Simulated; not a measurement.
The gradient vanishes at this geometry of CH4F2Si2.

```xyz
9

F     -0.2159     2.0929     0.5976
F      0.7610     1.0316    -1.5523
C     -1.1479    -0.4637    -0.0649
Si     2.4199     0.0551     0.9721
Si     0.3181     0.6908    -0.0218
H     -1.9856     0.0176    -0.5927
H     -1.4838    -0.7111     0.9529
H     -0.8938    -1.3991    -0.5822
H      2.2280    -1.3143     0.2914
```
Charge 0, spin multiplicity 1.

Question: Is this stationary point a minimum or a saddle point for PBE/def2-TZVP, restricted? Give the evidence from the Hessian.

Answer: Minimum. Modes (cm⁻¹): 77, 124, 133, 172, 217, 245, 286, 402, 602, 685, 744, 763 (the lowest ones). Another start of this set ends 39.53 kJ/mol lower at this level (F[SiH](F)C=[SiH2]; C1).
